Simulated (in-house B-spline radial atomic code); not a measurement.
Spin-orbit splittings of orbital energies (j = l + 1/2 less j = l - 1/2) and ratios of mean radii (lower j over upper j) along the 70-electron series, configuration [Xe] 4f14 5d2. Computed with a radial B-spline atomic code at the basis-set limit: Dirac-Hartree-Fock, average of the configuration, finite nuclei.

| ion | Z | splitting of 4d (eV) | radius ratio of 4d | splitting of 5p (eV) | radius ratio of 5p | splitting of 4f (eV) | radius ratio of 4f |
| --- | --- | --- | --- | --- | --- | --- | --- |
| Ra18+ | 88 | 34.587 | 0.97294 | 46.468 | 0.92456 | 8.5783 | 0.98643 |
| Ac19+ | 89 | 36.831 | 0.97249 | 50.606 | 0.9233 | 9.2501 | 0.98626 |
| Th20+ | 90 | 39.187 | 0.97203 | 55.014 | 0.92197 | 9.9589 | 0.98607 |
| Pa21+ | 91 | ? | ? | ? | ? | ? | ? |
| U22+ | 92 | 44.249 | 0.97107 | 64.704 | 0.91912 | 11.493 | 0.98567 |
| Np23+ | 93 | 46.963 | 0.97058 | 70.019 | 0.91759 | 12.32 | 0.98545 |
| Pu24+ | 94 | 49.804 | 0.97008 | 75.662 | 0.91601 | 13.19 | 0.98523 |
| Am25+ | 95 | 52.776 | 0.96957 | 81.659 | 0.91436 | 14.104 | 0.985 |
| Cm26+ | 96 | 55.883 | 0.96905 | 88.029 | 0.91265 | 15.062 | 0.98475 |
| Bk27+ | 97 | ? | ? | ? | ? | ? | ? |
| Cf28+ | 98 | ? | ? | ? | ? | ? | ? |
| Es29+ | 99 | 66.056 | 0.96744 | 109.55 | 0.90715 | 18.222 | 0.98398 |
| Fm30+ | 100 | 69.745 | 0.96689 | 117.61 | 0.90519 | 19.375 | 0.98371 |

Fill in the row of Pa21+.

splitting of 4d (eV): 41.658; radius ratio of 4d: 0.97155; splitting of 5p (eV): 59.71; radius ratio of 5p: 0.92057; splitting of 4f (eV): 10.706; radius ratio of 4f: 0.98588.

Fill in the row of Bk27+.

splitting of 4d (eV): 59.129; radius ratio of 4d: 0.96853; splitting of 5p (eV): 94.787; radius ratio of 5p: 0.91088; splitting of 4f (eV): 16.067; radius ratio of 4f: 0.9845.

Fill in the row of Cf28+.

splitting of 4d (eV): 62.518; radius ratio of 4d: 0.96799; splitting of 5p (eV): 101.95; radius ratio of 5p: 0.90905; splitting of 4f (eV): 17.12; radius ratio of 4f: 0.98425.

With what power of Z does the column «splitting of 5p (eV)» change over this range?

A fit of the logarithm of its size against log Z from Z = 88 to 100 has slope 7.25. An unscreened hydrogenic electron would give 4 at low Z; screening and relativity both raise the apparent power.

Cost: 13 timed runs behind this took 0.82 to 2.4 s of wall time each (median 1.1 s), on one thread (processor not recorded).
